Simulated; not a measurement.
The numbers below are computed, except where a source is named.
All-electron atom: Hs XIII in [Hg] 5f14 6p2 (not the ground configuration). Level of theory: scalar-relativistic Kohn-Sham, PBEsol, spin-polarised, spherical densities, finite nucleus; open shells are filled with parallel spins first (spin-orbit coupling, left out, can overturn this in heavy ions); Fermi nuclear charge, rms radius 5.97 fm (estimated from 0.836 A^(1/3) + 0.57 fm) (a radial shooting solver on a logarithmic mesh with Libxc functionals).

Normalised radial functions P(r) = r R(r), r in bohr:

```
   r/bohr * 6p up (the largest magnitude, 1.1, reaches the edge; | marks zero)
0.0007122                             *
 0.001097                             *
 0.001676                             *
 0.002562                             |*
 0.003914                             |*
 0.006029                             | *
 0.009213                             |  *
  0.01408                             |    *
  0.02169                             |     *
  0.03314                             |    *
  0.05063                            *|
  0.07737                     *       |
   0.1192                         *   |
   0.1821                             |         *
   0.2783                             |   *
   0.4286              *              |
    0.655                             *
    1.001                             |                          *
    1.529                             |                  *
    2.356                             |  *
      3.6                             *
```

6p up: eigenvalue -223.33 eV, 4 radial nodes at r = 0.0477, 0.135, 0.303, 0.653 bohr, <r> = 1.16 bohr, 90 % of the charge inside 1.62 bohr.

Run time: the run behind this needed 0.59 s of wall time on one thread (processor not recorded).
